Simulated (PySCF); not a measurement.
Input and output

[Ra(amd)]+ (singlet). PySCF 2.14.0, RKS CAM-B3LYP, Ra CRENBL with ECP78, N def2-SVP, C def2-SVP, H def2-SVP; non-relativistic Hamiltonian with scalar-relativistic core potentials where named; density fitting; no spin-orbit coupling. Purpose: singlet excitations, Tamm-Dancoff CAM-B3LYP.

```python
mol = gto.M(atom='''
Ra     0.00000     0.00000    -0.21802
N      1.15933    -0.00000     2.11365
N     -1.15933     0.00000     2.11365
C      0.00000     0.00000     2.78618
H     -0.00000    -0.00000     3.90183
H      1.98275    -0.00000     2.72445
H     -1.98275     0.00000     2.72445''',
    basis={'Ra': 'CRENBL', 'N': 'def2-SVP', 'C': 'def2-SVP', 'H': 'def2-SVP'},
    ecp={'Ra': 'CRENBL'},
    charge=1, spin=0)
mf = dft.RKS(mol, xc='CAMB3LYP')
mf.grids.atom_grid = (50, 194)
mf = mf.density_fit()  # fitting sets: Ra AutoAux, N def2-universal-JKFIT, C def2-universal-JKFIT, H def2-universal-JKFIT
mf.conv_tol = 1e-08; mf.max_cycle = 55
mf.kernel(dm0)  # dm0: converged density of the relaxed state
td = mf.TDA(); td.nstates = 8; td.kernel()
```

Run from Python with OMP_NUM_THREADS=2; the lines above give its settings. Where DIIS fails, smearing, a level shift and second-order steps follow.
It took 31 s on 2 threads of Intel(R) Xeon(R) Platinum 8488C (Sapphire Rapids) (shared host), from an already converged density.

Question: Where do the frontier levels lie, over both spins?

Answer: HOMO -11.12 eV, LUMO -4.84 eV. 

Question: What does the SCF print?

Answer: 
```
init E= -173.149225683639
cycle= 1 E= -173.152898647054  delta_E= -0.00367  |g|= 0.0536  |ddm|= 1.44
cycle= 2 E= -173.152718683597  delta_E= 0.00018  |g|= 0.0614  |ddm|= 0.164
cycle= 3 E= -173.153525475022  delta_E= -0.000807  |g|= 0.00451  |ddm|= 0.139
cycle= 4 E= -173.153531222888  delta_E= -5.75e-06  |g|= 0.000628  |ddm|= 0.0148
cycle= 5 E= -173.153531374063  delta_E= -1.51e-07  |g|= 0.00013  |ddm|= 0.0021
cycle= 6 E= -173.153531380567  delta_E= -6.5e-09  |g|= 7.78e-05  |ddm|= 0.000532
Extra cycle  E= -173.153531379434  delta_E= 1.13e-09  |g|= 0.000111  |ddm|= 0.000351
converged SCF energy = -173.153531379434
```

Question: What are the Mulliken charges and spins?

Answer: 
```
atom  charge (e)  spin (e)
 Ra1       1.417     0.000
  N2      -0.465     0.000
  N3      -0.465     0.000
  C4       0.138     0.000
  H5       0.072     0.000
  H6       0.151     0.000
  H7       0.151     0.000
```

Question: Which singlet excitations follow (Tamm-Dancoff, 8 states)?

Answer: 
```tsv
state	eV	oscillator strength
1	3.69	0.0000
2	5.07	0.0253
3	5.15	0.0208
4	5.15	0.0000
5	5.41	0.0000
6	5.56	0.0926
7	5.61	0.0190
8	5.65	0.0517
```

The geometry was relaxed with BP86 (Ra CRENBL with ECP78, N def2-SVP, C def2-SVP, H def2-SVP).
